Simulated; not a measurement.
Input (B3LYP/def2-TZVPD):

Input:
```yaml
crystal:
  periodic: [false, false, false]
  atoms:
    - {symbol: Ag, position_ang: [0.00000000, 0.00000000, 0.00000000]}
basis:
  gaussian:
    orbitals: def2-TZVPD
hamiltonian:
  xc: {name: B3LYP}
total_charge: 1
scf: {lower_state_search: full}
```

End of the output:

```
integrals: 0.01 GiB planned
349 factors; their error is unknown
mean field: 0.09 GiB planned
mean field evaluation 1: about -3982.8225 eV, gradient 8.9e1 eV
mean field evaluation 2: about -3968.5220 eV, gradient 1.4e2 eV
mean field evaluation 4: about -3992.9070 eV, gradient 7.2e-1 eV
mean field evaluation 8: about -3992.9296 eV, gradient 4.7e-5 eV
mean field evaluation 16: about -3977.8784 eV, gradient 2.8e1 eV
mean field evaluation 32: about -3936.3351 eV, gradient 4.3e1 eV
mean field -3992.92964263 eV, -146.7374578616 hartree, gradient 4.7e-5 eV, S^2 0.000000; 2 other end points of the search recorded, 0 dependent functions left out
reference -3992.92974840 eV, -146.7374617489 hartree; 9, 9 occupied and 31, 31 virtual orbitals, 349 factors
Total energy: -3992.92974840 eV, -146.7374617489 hartree
```
